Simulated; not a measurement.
Q: Charge is removed step by step from the 6d down level of neutral livermorium, starting from [Rn] 5f14 6d(up 5, down 5) 7s2 7p4. All-electron calculation, scalar-relativistic Kohn-Sham, PBE, spin-polarised, spherical densities, point nucleus; open shells are filled with parallel spins first (spin-orbit coupling, left out, can overturn this in heavy ions). Program: a radial shooting solver on a logarithmic mesh with Libxc functionals. At the starting occupation the eigenvalue is -26.093 eV. Estimate the energy to remove one whole electron from this level, the eigenvalue at the end, and how far E(n) bends from a straight line.

A: Delta-SCF 31.515 eV; final eigenvalue -37.215 eV; the deviation from the straight line is -1.391 eV at 0.5 electron removed, the largest on the grid computed. Slater's transition state (half an electron removed) gives 31.468 eV. Integrating minus the eigenvalue over the occupation (Janak's theorem) gives 31.530 eV. In this scalar-relativistic scheme the density is built from large components alone, so the theorem holds only approximately. The mean slope of the eigenvalue, de/dn, is 11.1 eV per electron.

Timing: 11 timed runs behind this needed 0.55 to 0.69 s of wall time each (median 0.64 s), on one thread (processor not recorded).
